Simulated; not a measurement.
The multiplicity was assumed; other spin states weren't computed. def2 core potentials replace the inner electrons of Mo, W. The geometry has C4v symmetry (within 0.05 Å) and had no frequency check at the DFT level, so a distortion to lower symmetry isn't ruled out.

B3LYP has the VWN-RPA correlation part, as in Gaussian. 

Cartesian coordinates (Å):
```xyz
18

Mo     0.0005    -0.0016     1.0678
W     -0.0005     0.0018    -1.0653
O      2.0901    -0.0038     1.1152
O      2.0767    -0.0002    -1.1149
C      2.6954    -0.0027     0.0029
H      3.7992    -0.0041    -0.0094
O      0.0025     2.0878     1.1196
O      0.0014     2.0791    -1.1105
C      0.0025     2.6955     0.0086
H      0.0035     3.7993    -0.0013
O     -2.0890     0.0001     1.1174
O     -2.0779     0.0037    -1.1127
C     -2.6954     0.0024     0.0057
H     -3.7992     0.0036    -0.0055
O     -0.0014    -2.0913     1.1129
O     -0.0025    -2.0755    -1.1171
C     -0.0025    -2.6954     0.0000
H     -0.0036    -3.7991    -0.0135
```
Charge 0, multiplicity 1.

Predict the LUMO, dipole moment, HOMO, HOMO–LUMO gap, vertical ionisation energy (Delta-SCF) and total energy from B3LYP-D3(BJ)/def2-TZVP // r2SCAN-D4/def2-SVP run with an electronic-structure code.


```
Item                                          Result
--------------------------------------  ------------
LUMO                                        -1.51 eV
dipole moment                                 0.31 D
HOMO                                        -5.10 eV
HOMO–LUMO gap                                3.60 eV
vertical ionisation energy (Delta-SCF)       6.84 eV
total energy                            -892.6640 Ha
```
